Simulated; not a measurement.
Am I, configuration [Xe] 4f14 5d10 5f7 6s1 6p6 7s2 6f1 (not the ground configuration).

Method: Dirac Kohn-Sham, PBE, spin-unpolarised, spherical densities, finite nucleus; open shells are shared between the two j in proportion to 2j + 1; Fermi nuclear charge, rms radius 5.9048 fm; computed with a radial shooting solver on a logarithmic mesh with Libxc functionals.

Energy parts (hartree):
total: -30494.0315
kinetic: 37955.8891
electron-nucleus: -79239.0671
Hartree: 11296.8976
exchange-correlation: -507.7511

Orbitals (lengths in bohr, moments of r in powers of bohr):
orbital      occ.  eigenvalue (hartree)    <1/r>  small-component weight
1s1/2           2             -4596.878    129.8                1.37e-01
2s1/2           2             -869.4265    33.07                3.26e-02
2p1/2           2             -840.3746    33.07                3.28e-02
2p3/2           4             -675.2168    23.65                2.73e-02
3s1/2           2             -221.9620    11.99                1.12e-02
3p1/2           2             -208.4824    11.91                1.12e-02
3p3/2           4             -170.1081    9.417                9.60e-03
3d3/2           4             -148.5997    9.321                9.50e-03
3d5/2           6             -140.9543    8.834                9.10e-03
4s1/2           2             -57.82994    5.146                4.13e-03
4p1/2           2             -51.64556    5.040                4.03e-03
4p3/2           4             -41.47955    4.184                3.41e-03
4d3/2           4             -31.60014    4.007                3.20e-03
4d5/2           6             -29.74971    3.836                3.05e-03
4f5/2           6             -16.74604    3.581                2.71e-03
4f7/2           8             -16.25055    3.517                2.65e-03
5s1/2           2             -13.23819    2.306                1.37e-03
5p1/2           2             -10.77031    2.195                1.27e-03
5p3/2           4              -8.27285    1.874                1.05e-03
5d3/2           4              -4.64177    1.653                8.49e-04
5d5/2           6              -4.26952    1.587                8.01e-04
6s1/2           1              -2.18339   0.9710                3.35e-04
6p1/2           2              -1.45642   0.8626                2.69e-04
6p3/2           4              -1.04802   0.7270                2.01e-04
5f5/2           3              -0.44530    1.060                3.86e-04
5f7/2           4              -0.40002    1.030                3.67e-04
7s1/2           2              -0.31540   0.3565                5.03e-05
6d3/2           0              -0.27398   0.4768                8.48e-05
6d5/2           0              -0.24729   0.4508                7.58e-05
7p1/2           0              -0.18191   0.2882                3.27e-05
7p3/2           0              -0.14029   0.2488                2.52e-05
6f5/2    0.428571              -0.01562  0.06763                1.09e-06
6f7/2    0.571429              -0.01561  0.06755                1.10e-06

The highest occupied level is 6f7/2 at -0.425 eV. The configuration is held as typed, so some empty levels lie below it. The electron density at the nucleus is 7.881e+06 e/bohr^3. The density falls to 0.001 e/bohr^3 at r = 4.86 bohr. Summed over all electrons, <r^2> = 384.4 bohr^2, which gives a Langevin (diamagnetic) susceptibility term of -304 x 10^-6 cm^3/mol.

Timing: the calculation behind this took 0.29 s (wall time) on one thread (processor not recorded).
